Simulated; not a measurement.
All-electron atom: the fermium ion Fm+ in [Rn] 5f13 (not the ground configuration). Calculated with a radial shooting solver on a logarithmic mesh with Libxc functionals: Dirac Kohn-Sham, PBE, spin-unpolarised, spherical densities, point nucleus; open shells are shared between the two j in proportion to 2j + 1.

X-ray form factor f0, the Fourier transform of the density (f0(0) = 99):

| sin(theta)/lambda (1/angstrom) | f0 (electrons) |
|---|---|
| 0.05 | 97.926 |
| 0.1 | 94.966 |
| 0.15 | 90.725 |
| 0.2 | 85.844 |
| 0.25 | 80.827 |
| 0.3 | 75.992 |
| 0.4 | 67.419 |
| 0.5 | 60.402 |
| 0.6 | 54.652 |
| 0.8 | 45.790 |
| 1 | 39.256 |
| 1.25 | 33.023 |
| 1.5 | 27.999 |
| 2 | 20.401 |

Cost: the run behind this took 0.3 s of wall time on one thread (processor not recorded).
